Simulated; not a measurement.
Consider the redistribution: `FBB([SiH3])Br` + `[AlH2][CH2][SiH3]` → `FBB[SiH3]` + `[SiH3][CH2][AlH][Br]`.

Program: an electronic-structure code. Geometries: PBE0-D4/def2-TZVP. ΔE: electronic, gas phase. CCSD(T)/CBS adds triple-zeta CCSD(T) − MP2 to the extrapolated MP2 energy (def2 sets, frozen cores). DFT in def2-TZVPP. B3LYP here is the variant with VWN-RPA as its local correlation; programs differ in this. For Br outer-core shells are correlated without core-valence functions, which leaves a few kJ/mol of doubt a bond. Scalar relativity is left out up to krypton. One conformer a species, not always the lowest.

(1) Is it downhill or uphill in electronic energy at CCSD(T)/CBS, and by how much? (Best estimate.)

(2) What do these levels give: PBE0-D4, ωB97M-V, B2PLYP, B3LYP, MP2/def2-TZVPP, SCS-MP2/def2-TZVPP, HF/def2-QZVPP, MP2/def2-QZVPP, SCS-MP2/def2-QZVPP, HF/CBS(def2), MP2/CBS(def2), CCSD/CBS(def2)? (Best estimate.)

Largest T1 diagnostic among the species: 0.014.

## Answers

(1) The calculation gave: Downhill: ΔE = -87.4 kJ/mol.

(2) The calculation gave: PBE0-D4 -86.9, ωB97M-V -90.6, B2PLYP -89.1, B3LYP -90.8, MP2/def2-TZVPP -85.8, SCS-MP2/def2-TZVPP -86.5, HF/def2-QZVPP -104.7, MP2/def2-QZVPP -87.3, SCS-MP2/def2-QZVPP -88.1, HF/CBS(def2) -104.8, MP2/CBS(def2) -88.4, CCSD/CBS(def2) -91.3 kJ/mol.

In def2-TZVPP, CCSD(T) changes the Hartree–Fock value by +19.8 kJ/mol (the triples alone add +4.0 kJ/mol) and MP2 changes it by +18.8 kJ/mol. From PBE to PBE0 (25 % exact exchange), in def2-TZVPP and without D4, ΔE moves by −6.2 kJ/mol. The D4 term adds +3.6 kJ/mol with B3LYP and +1.7 kJ/mol with PBE0; it sums over pairs of atoms, weighted by their polarisabilities, and B3LYP, whose exchange is more repulsive, gets the larger term.

Wall-clock times of runs on species here (9 to 10 atoms): PBE0-D4/def2-TZVPP single point (4 runs), 1.7 to 3.7 s each; B97M-V/def2-TZVPP single point (3 runs), 4.6 to 12 s each; wB97M-V/def2-TZVPP single point (4 runs), 6 to 14 s each; PBE0-D4/def2-TZVP relaxation (4 runs), 10 s to 1.8 min each; PBE0-D4/def2-TZVP vibrational analysis (3 runs), 61 s to 3 min each; CCSD(T)/def2-TZVPP single point (4 runs), 18 s to 3.5 min each. They ran on 2 to 4 threads of Arm Neoverse V1 or Intel Xeon 6975P-C (where recorded). Some hosts were shared, and the program was a development build.
